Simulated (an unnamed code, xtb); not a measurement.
Isomers of C4H9BSi in order of energy

5 gas-phase structures of C4H9BSi, from a drawn sample of its isomers (lower ones may exist). Each was relaxed with GFN2-xTB; where two conformers were screened, the lower at r2SCAN-D4/def2-SVP is listed:

A. `BC[Si@@H](C)C#C`, a singlet
B. `BC[SiH2]CC#C`, a singlet
C. `B[C@@H](C#C)[SiH2]C`, a singlet
D. `B[Si@@H](C)CC#C`, a singlet
E. `B[Si](C)(C)C#C`, a singlet

Estimate their order in r2SCAN-D4/def2-SVP energy at these geometries, lowest first.

Calculated order at r2SCAN-D4/def2-SVP: A (0.0), C (50.6), B (53.1), E (56.1), D (108.0) kJ/mol. Less than 1 kcal/mol parts C and B; B and E, so the order within those pairs means little.

Energies above the lowest of each column, in kJ/mol; the last columns are at PBE0-D3(BJ)/def2-SVP geometries and were run for some of them only (a dash: not run or not comparable):

```
structure  GFN2-xTB  HF/STO-3G  r2SCAN-D4/def2-SVP  PBE0-D3(BJ)/def2-SVP  CCSD(T)/def2-SVP + ΔMP2/def2-TZVPP
        A      23.0        0.0                 0.0                   0.0                                 0.0
        C       0.0       66.4                50.6                  45.1                                60.2
        B       4.2       66.3                53.1                  47.5                                63.6
        E      79.3       32.0                56.1                  48.4                                48.2
        D      61.3      101.3               108.0                     –                                   –
```

CCSD(T)/def2-SVP + ΔMP2/def2-TZVPP puts A lowest of those it was run on; GFN2-xTB picks C. CCSD(T)/def2-SVP + ΔMP2/def2-TZVPP orders those it was run on as A (0.0), E (48.2), C (60.2), B (63.6) kJ/mol. Less than 1 kcal/mol parts C and B, so the order within that pair means little. Flexible structures stand in one conformer each, not always the lowest. Frequencies (GFN2-xTB) were run for A, B, C, E alone. ΔMP2 is the change of the MP2 energy from the smaller to the larger basis.

Over these structures GFN2-xTB departs from r2SCAN-D4/def2-SVP by 34.5 kJ/mol on average once a common shift is removed. The r2SCAN-D4/def2-SVP energy: about 2.3 s on a shared host (unnamed code).

Hardware for the timed runs behind this: 2 threads of Arm Neoverse V2. The machines were shared, and the unnamed code was a development build.
